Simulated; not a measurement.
The numbers below are computed, except where a source is named.
The curium ion Cm36+, configuration [Xe] 4f4 6s2 (not the ground configuration). Code: a radial shooting solver on a logarithmic mesh with Libxc functionals. Model: scalar-relativistic Kohn-Sham, PBEsol, spin-polarised, spherical densities, point nucleus; open shells are filled with parallel spins first (spin-orbit coupling, left out, can overturn this in heavy ions). Some entries of the table are withheld. Estimate them.

| orbital | occ. | eigenvalue (eV) | <r^2> (bohr^2) |
|---|---|---|---|
| 1s down | 1 | -130412.7 | 0.0002309 |
| 1s up | 1 | -130412.7 | 0.0002309 |
| 2s up | 1 | -26002.51 | 0.003434 |
| 2s down | 1 | -26002.18 | 0.003434 |
| 2p up | 3 | -21510.42 | 0.003152 |
| 2p down | 3 | -21510.12 | 0.003152 |
| 3s up | 1 | -7768.072 | 0.02188 |
| 3s down | 1 | -7761.258 | 0.02186 |
| 3p up | 3 | -6531.964 | 0.02383 |
| 3p down | 3 | -6524.635 | 0.02380 |
| 3d up | 5 | -5542.917 | 0.01987 |
| 3d down | 5 | -5537.183 | 0.01984 |
| 4s up | 1 | -3003.433 | 0.09347 |
| 4s down | 1 | -2994.069 | 0.09363 |
| 4p up | 3 | -2577.370 | 0.1074 |
| 4p down | 3 | -2568.844 | 0.1077 |
| 4d up | 5 | -2192.318 | 0.1111 |
| 4d down | 5 | -2183.872 | 0.1114 |
| 4f up | 4 | -1824.300 | 0.09636 |
| 4f down | 0 | -1814.143 | 0.09685 |
| 5s up | 1 | -1477.213 | 0.3132 |
| 5s down | 1 | -1474.291 | 0.3143 |
| 5p up | 3 | -1308.310 | 0.3638 |
| 5p down | 3 | -1305.964 | 0.3651 |
| 5d up | 0 | -1143.890 | 0.4045 |
| 5d down | 0 | -1141.755 | 0.4060 |
| 6s up | 1 | -876.8626 | 0.8291 |
| 6s down | 1 | -875.7058 | 0.8311 |
| 6p up | 0 | -795.9871 | 0.9517 |
| 6p down | 0 | -794.9820 | 0.9540 |
| 7s up | 0 | (1) | 1.824 |
| 7s down | 0 | (2) | 1.827 |

Answer. 
(1) 7s up eigenvalue (eV): -582.6709
(2) 7s down eigenvalue (eV): -582.0835

Run time: the calculation behind this took 0.4 s of wall time on one thread (processor not recorded).
